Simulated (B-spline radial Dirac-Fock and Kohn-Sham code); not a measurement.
## What relativity does to the binding energies of Ds⁵⁺

System: Ds⁵⁺ in the configuration [Rn] 5f14 6d5 (predicted ground configuration).

Both columns are ΔSCF binding energies of the configuration average from a radial atomic solver: non-relativistic Hartree-Fock with a point nucleus, and Dirac-Fock with a finite nucleus and the Coulomb interaction alone, averaged over the two j levels with weights 2j+1.

| shell | Hartree-Fock (eV) | Dirac-Fock (eV) | shift (eV) | shift (%) |
| --- | --- | --- | --- | --- |
| 1s | 146383.1 | 183167.3 | +36784.17 | +25.13 |
| 2s | 26549.3 | 37107.8 | +10558.44 | +39.77 |
| 2p | 25809.4 | 29523.9 | +3714.48 | +14.39 |
| 3s | 7220.2 | 10012.9 | +2792.70 | +38.68 |
| 3p | 6845.4 | 7931.5 | +1086.14 | +15.87 |
| 3d | 6151.8 | 6121.9 | -29.83 | -0.48 |
| 4s | 2094.5 | 2913.8 | +819.25 | +39.11 |
| 4p | 1909.4 | 2221.5 | +312.11 | +16.35 |
| 4d | 1564.0 | 1553.3 | -10.64 | -0.68 |
| 4f | 1077.6 | 995.6 | -81.99 | -7.61 |
| 5s | 567.9 | 799.6 | +231.69 | +40.79 |
| 5p | 486.2 | 566.8 | +80.64 | +16.59 |
| 5d | 337.8 | 328.9 | -8.85 | -2.62 |
| 5f | 147.0 | 126.2 | -20.73 | -14.11 |
| 6s | 142.3 | 194.4 | +52.09 | +36.60 |
| 6p | 113.0 | 127.8 | +14.83 | +13.13 |
| 6d | 69.24 | 66.37 | -2.86 | -4.13 |

Relativity binds 1s, 2s, 2p, 3s, 3p, 4s, 4p, 5s, 5p, 6s, 6p more strongly, among those listed most of all 5s in relative terms, and 3d, 4d, 4f, 5d, 5f, 6d more weakly, because the contracted s and p shells screen the nucleus better.

Values without a named source are computed, but for edge energies of neutral atoms, which are taken from tables.
